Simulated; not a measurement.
Consider the substitution at a C–As bond: `CC[AsH][SiH3]` + H–F → `CCF` + `[SiH3][AsH2]`.

Calculated with an electronic-structure code (gas phase, PBE0-D4/def2-TZVP geometries, no zero-point term in ΔE). CBS: MP2 limit from def2 TZ/QZ plus the TZ coupled-cluster correction, frozen cores. This one scheme is used for every species. Functionals use def2-TZVPP. B3LYP here is the variant with VWN-RPA as its local correlation; programs differ in this. For As outer-core shells are correlated without core-valence functions, which leaves a few kJ/mol of doubt a bond. Scalar relativity is left out up to krypton. Each species was taken in one conformer, which may not be the lowest.

| level | ΔE (kcal/mol) | difference from CCSD(T)/CBS |
| --- | --- | --- |
| LDA (SPW92) | 7.7 | -4.0 |
| PBE-D4 | 8.9 | -2.8 |
| BLYP-D4 | 7.7 | -4.0 |
| r2SCAN-D4 | 7.6 | -4.1 |
| B97M-V | 6.2 | -5.5 |
| PBE0-D4 | 9.3 | -2.4 |
| B3LYP-D4 | 7.7 | -4.0 |
| r2SCANh-D4 | 7.9 | -3.8 |
| r2SCAN0-D4 | 8.4 | -3.3 |
| BHLYP-D4 | 7.3 | -4.4 |
| CAM-B3LYP-D4 | 6.1 | -5.6 |
| ωB97X-V | 7.0 | -4.7 |
| ωB97M-V | 8.1 | -3.6 |
| B2PLYP | 7.7 | -4.0 |
| PBE-QIDH | 10.5 | -1.2 |
| PBE | 6.9 | -4.8 |
| BLYP | 3.8 | -7.9 |
| r2SCAN | 7.1 | -4.6 |
| PBE0 | 7.6 | -4.1 |
| r2SCANh | 7.3 | -4.4 |
| r2SCAN0 | 7.7 | -4.0 |
| BHLYP | 4.6 | -7.1 |
| CAM-B3LYP | 4.3 | -7.4 |
| LC-ωPBE | 7.0 | -4.7 |
| RPA@PBE/def2-TZVPP | 9.3 | -2.4 |
| HF/def2-SVP | -0.3 | -12.0 |
| MP2/def2-SVP | 8.2 | -3.5 |
| CCSD/def2-SVP | 4.4 | -7.3 |
| CCSD(T)/def2-SVP | 5.1 | -6.6 |
| HF/def2-TZVPP | 2.5 | -9.2 |
| MP2/def2-TZVPP | 14.3 | 2.6 |
| SCS-MP2/def2-TZVPP | 11.4 | -0.3 |
| CCSD/def2-TZVPP | 9.8 | -1.9 |
| CCSD(T)/def2-TZVPP | 10.8 | -0.9 |
| HF/def2-QZVPP | 2.5 | -9.2 |
| MP2/def2-QZVPP | 14.8 | 3.1 |
| SCS-MP2/def2-QZVPP | 11.9 | 0.2 |
| HF/CBS(def2) | 2.5 | -9.2 |
| MP2/CBS(def2) | 15.1 | 3.4 |
| CCSD/CBS(def2) | 10.6 | -1.1 |
| CCSD(T)/CBS | 11.7 | 0 |

Largest T1 diagnostic among the species: 0.011.

The D4 term adds +3.1 kcal/mol with B3LYP and +1.7 kcal/mol with PBE0; it sums over pairs of atoms, weighted by their polarisabilities, and B3LYP, whose exchange is more repulsive, gets the larger term. At CCSD(T), def2-SVP lies −6.6 kcal/mol from the extrapolated value and def2-TZVPP −0.9 kcal/mol.

CCSD(T)/CBS has its own doubt, a few kJ/mol and more with outer-core shells, so smaller differences from it don't rank the levels.

Wall-clock times of runs on species here (2 to 13 atoms): CCSD(T)/def2-QZVPP single point, 0.75 s on 2 threads; PBE-D4/def2-TZVPP single point (4 runs), 0.2 to 2.8 s each on 2 to 4 threads; CAM-B3LYP-D4/def2-TZVPP single point (4 runs), 0.2 to 4.2 s each on 2 to 4 threads; r2SCAN-D4/def2-TZVPP single point (4 runs), 0.5 to 6 s each on 2 to 4 threads; wB97M-V/def2-TZVPP single point (4 runs), 0.55 to 14 s each on 2 to 4 threads; PBE0-D4/def2-TZVP vibrational analysis (4 runs), 1.2 s to 3.4 min each on 2 to 4 threads. They ran on Arm Neoverse V1 or Arm Neoverse V2 (where recorded). Some hosts were shared with other jobs. The program was a development build.
